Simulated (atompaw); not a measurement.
# rhodium PAW (atompaw): all-electron and pseudo phase curves

Rh, PAW, made with atompaw 4.2.0.5 (LDA (PW92), scalar-relativistic). Core [Kr], reference 4d8 5s1 5p0. Waves: 5s (bound): rc 3.00 bohr; 5s channel at 0.6 Ry: rc 3.00 bohr; 5p (bound, empty): rc 3.00 bohr; 5p channel at 2.6 Ry: rc 3.00 bohr; 4d (bound): rc 1.35 bohr; 4d channel at 0.95 Ry: rc 1.35 bohr. Local part: bessel scheme, radius 2.22 bohr. Core correction: smooth core density matched at 1.65 bohr. Augmentation charge: sinc compensation charge, radius 2.85 bohr; PAW radius 3.00 bohr; waves and projectors: custom polynom2 7 10 vanderbiltortho.

The phase is arctan(r·u′/u) with u = r·R(r), unwrapped; energies in Ry, scanned from -2 to 5 Ry. A pole is an energy at which the radial function vanishes at the test radius. The pseudo phase is shifted by a multiple of π to meet the all-electron one at the reference energy, and phase errors are pseudo minus all-electron; the curves can meet again beyond the range given. Levels narrower than the energy grid can be missing from the lists of poles.

For each channel, where are the poles, and over which energies does the pseudopotential scatter like the atom?

```tsv
channel	radius (bohr)	reference energy (Ry)	poles, all-electron	poles, pseudo	unbroken range about the reference energy with phases within 0.05 rad	phase error 1 Ry above the reference energy (rad)
s	3.01	-0.34	0.98	0.98, 3.60	below 2.6	-0.000
p	3.01	-0.07	1.96	1.95	below 4.2	-0.001
d	3.01	-0.45	-0.30, 3.83	-0.30, 3.85	the whole range	+0.000
```

Phases in the s channel:

```csv
E (Ry),all-electron,pseudo
-2.00,1.274,1.274
-1.52,1.196,1.196
-1.04,1.019,1.018
-0.56,0.336,0.335
-0.08,-1.047,-1.047
0.40,-1.419,-1.419
0.88,-1.551,-1.551
1.36,-1.630,-1.630
1.84,-1.695,-1.699
2.32,-1.770,-1.787
2.80,-1.883,-2.008
3.28,-2.137,-4.244
3.76,-3.020,-4.802
4.24,-4.102,-5.062
4.72,-4.413,-5.827
```

Timing: the atompaw run behind this took 4.1 s (wall time) on one thread (processor not recorded).
